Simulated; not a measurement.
Reaction (ligand exchange at the Si–O bond): `[NH2][GaH][O][SiH2]O` + `C[SeH]` → `C[Se][SiH2]O` + `[NH2][GaH][OH]`

Isolated molecules relaxed with PBE0-D4/def2-TZVP; ΔE leaves out vibrations. CCSD(T)/CBS is the MP2 limit (def2-TZVPP, def2-QZVPP) plus CCSD(T) − MP2 in def2-TZVPP, frozen cores. Functionals use def2-TZVPP. B3LYP here is the variant with VWN-RPA as its local correlation; programs differ in this. For Ga, Se outer-core shells are correlated without core-valence functions, which leaves a few kJ/mol of doubt a bond. Scalar relativity is left out up to krypton. Each species was taken in one conformer, which may not be the lowest.

| level | ΔE (kcal/mol) |
| --- | --- |
| PBE-D4 | 13.5 |
| PBE0-D4 | 14.8 |
| B3LYP-D4 | 17.8 |
| ωB97X-V | 17.3 |
| ωB97M-V | 17.4 |
| B2PLYP | 17.9 |
| HF/def2-QZVPP | 21.8 |
| MP2/def2-QZVPP | 16.3 |

Question: What does CCSD(T)/CBS give? (Best estimate.)

Answer: the program gave: +16.5 kcal/mol. The listed levels differ from it by -3.0, -1.7, 1.3, 0.8, 0.9, 1.4, 5.3, -0.2 kcal/mol.

Largest T1 diagnostic among the species: 0.014.

In def2-TZVPP, CCSD(T) changes the Hartree–Fock value by −3.3 kcal/mol (the triples alone add −0.6 kcal/mol) and MP2 changes it by −4.3 kcal/mol. From PBE to PBE0 (25 % exact exchange), in def2-TZVPP and without D4, ΔE moves by +1.4 kcal/mol.

CCSD(T)/CBS has its own doubt, a few kJ/mol and more with outer-core shells, so smaller differences from it don't rank the levels.

Wall-clock times of runs on species here (6 to 11 atoms): PBE-D4/def2-TZVPP single point (4 runs), 1.5 to 2.8 s each on 2 to 4 threads; B97M-V/def2-TZVPP single point (2 runs), 4.1 to 6.5 s each on 2 threads; MP2/def2-QZVPP single point (4 runs), 9.5 to 30 s each on 2 to 4 threads; CCSD(T)/def2-TZVPP single point (4 runs), 17 s to 5.2 min each on 2 to 4 threads. The processor was Arm Neoverse V2 (where recorded). Some hosts were shared with other jobs. The program was a development build.
